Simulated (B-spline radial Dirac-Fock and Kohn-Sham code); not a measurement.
Method: Dirac-Fock energy differences between relaxed states, corrected for Breit and QED terms. Computed with an atomic code on a B-spline grid. Free neutral atoms.

**Question.** Order these X-ray lines by photon energy, lowest first.
A. Bi Lℓ
B. Ni Kβ1
C. At Lα2
D. Pu Lβ3
E. Pb Lγ3
F. Po Lβ7

**Answer.** B (8262.9 eV), A (9411.6 eV), C (11303.7 eV), F (13626.5 eV), E (15217.5 eV), D (18539.7 eV).
